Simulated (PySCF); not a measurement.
All of these have the formula C6H7ClO2. Theory: TDDFT CAM-B3LYP/def2-SVPD, vertical, gas phase, core orbitals frozen in the response in PySCF. Geometries: GFN2-xTB; one conformer of each isolated species. Triplets are in the Tamm–Dancoff approximation.

A. `C1C(C[C@H](C1=O)CCl)=O`
B. `CCOC(=O)C#CCCl`
C. `O(C)C(=O)C#CCCCl`

Lowest singlet levels (six at most, fewer where fewer were computed) with oscillator strengths:

1. 245 nm (f 0.000); 210 nm (f 0.000); 205 nm (f 0.107); 183 nm (f 0.000); 169 nm (f 0.173); 168 nm (f 0.000); T1 4.64 eV
2. 302 nm (f 0.000); 283 nm (f 0.000); 200 nm (f 0.002); 188 nm (f 0.001); 177 nm (f 0.004); 174 nm (f 0.004); T1 3.63 eV
3. 258 nm (f 0.000); 219 nm (f 0.010); 213 nm (f 0.159); 191 nm (f 0.004); 188 nm (f 0.000); 178 nm (f 0.001); T1 4.41 eV

Question: Match each spectrum to its molecule.

Answer: 1 = C, 2 = A, 3 = B.
- A: S1 at 4.10 eV, HOMO→LUMO (76%), HOMO-1→LUMO+1 (15%); Löwdin shares by element: HOMO oxygen 58%, carbon 19% or more (atoms not listed hold the other 22%); LUMO carbon 44% or more, oxygen 16% or more (atoms not listed hold the other 39%); HOMO -9.02 and LUMO -0.58 eV.
- B: S1 at 4.80 eV, HOMO→LUMO (91%); Löwdin shares by element: HOMO carbon 55% or more, oxygen 27% or more (atoms not listed hold the other 18%); LUMO carbon 50% or more, chlorine 15% (atoms not listed hold the other 35%); HOMO -9.61 and LUMO -0.63 eV.
- C: S1 at 5.07 eV, HOMO→LUMO (89%); Löwdin shares by element: HOMO carbon 50% or more, oxygen 26% or more, chlorine 7% (atoms not listed hold the other 18%); LUMO carbon 58% or more, oxygen 21% or more (atoms not listed hold the other 21%); HOMO -9.57 and LUMO -0.16 eV; point group Cs, 4 of its 6 listed states under f = 0.0005.

Run times: 3 timed runs behind this (TDDFT CAM-B3LYP/def2-SVPD; inputs of 16 atoms) took 86 s to 2.9 min of wall time each, on one thread of Arm Neoverse N1 or Intel Xeon at 2.5 GHz (where recorded). Some hosts were shared with other jobs.
